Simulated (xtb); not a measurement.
The xtb input:
```
$ xtb mol.xyz --gfn 2 --uhf 2 --opt vtight --json

# file mol.xyz
4

N     -0.71718357     0.23813937     0.08671329
C      0.50594404     0.00376428    -0.11853541
O      1.58160161    -0.06149752    -0.55875297
H     -1.38818446    -0.17130070     0.58137502
```

### Question
What does this run give for the total energy at the end of the optimisation, dipole moment?

### Answer

The total energy at the end of the optimisation is -9.4381 Eh and the dipole moment is 2.76 D. These are for the triplet set by `--uhf 2`, an excited state of isocyanic acid (HNCO), whose ground state is a singlet.
